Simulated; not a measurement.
All-electron atom: Th in [Hg] 6p5 6d3 7s2 (not the ground configuration).

Calculated with a radial shooting solver on a logarithmic mesh with Libxc functionals: Dirac Kohn-Sham, PBE, spin-unpolarised, spherical densities, point nucleus; open shells fill j = l - 1/2 first.

Energy parts (eV):
part                       energy
total                  -722078.04
kinetic                 875905.59
electron-nucleus      -1855505.83
Hartree                 270024.13
exchange-correlation    -12501.92

Orbitals (lengths in bohr, moments of r in powers of bohr):
orbital  occ.  eigenvalue (eV)       <r^4>  small-component weight
1s1/2       2        -109819.1   2.195e-07                1.21e-01
2s1/2       2        -20342.44  0.00003014                2.84e-02
2p1/2       2        -19596.67  0.00001738                2.85e-02
2p3/2       4        -16161.77  0.00003171                2.43e-02
3s1/2       2        -5098.579    0.001075                9.73e-03
3p1/2       2        -4760.971   0.0009162                9.67e-03
3p3/2       4        -3974.201    0.001421                8.44e-03
3d3/2       4        -3437.333   0.0009057                8.33e-03
3d5/2       6        -3275.994    0.001028                8.02e-03
4s1/2       2        -1283.120     0.02212                3.49e-03
4p1/2       2        -1132.280     0.02270                3.39e-03
4p3/2       4        -929.5131     0.03397                2.92e-03
4d3/2       4        -688.5989     0.03627                2.71e-03
4d5/2       6        -651.1193     0.04061                2.59e-03
4f5/2       6        -335.1677     0.04569                2.25e-03
4f7/2       8        -325.6131     0.04831                2.20e-03
5s1/2       2        -283.8905      0.4165                1.09e-03
5p1/2       2        -226.5526      0.5086                9.98e-04
5p3/2       4        -180.1016      0.7666                8.41e-04
5d3/2       4         -96.3737       1.354                6.57e-04
5d5/2       6         -89.5285       1.531                6.23e-04
6s1/2       2         -47.0193       9.733                2.71e-04
6p1/2       2         -30.3597       15.75                2.18e-04
6p3/2       3         -22.3443       25.95                1.72e-04
7s1/2       2          -4.6209       484.4                4.03e-05
6d3/2       3          -3.9078       184.2                7.48e-05
6d5/2       0          -3.3333       231.6                6.75e-05
7p1/2       0          -1.7610        1575                2.24e-05
7p3/2       0          -1.1182        3053                1.60e-05

The highest occupied level is 6d3/2 at -3.908 eV. The density falls to 0.001 e/bohr^3 at r = 5.44 bohr.

Cost: the calculation behind this took 0.24 s of wall time on one thread (processor not recorded).
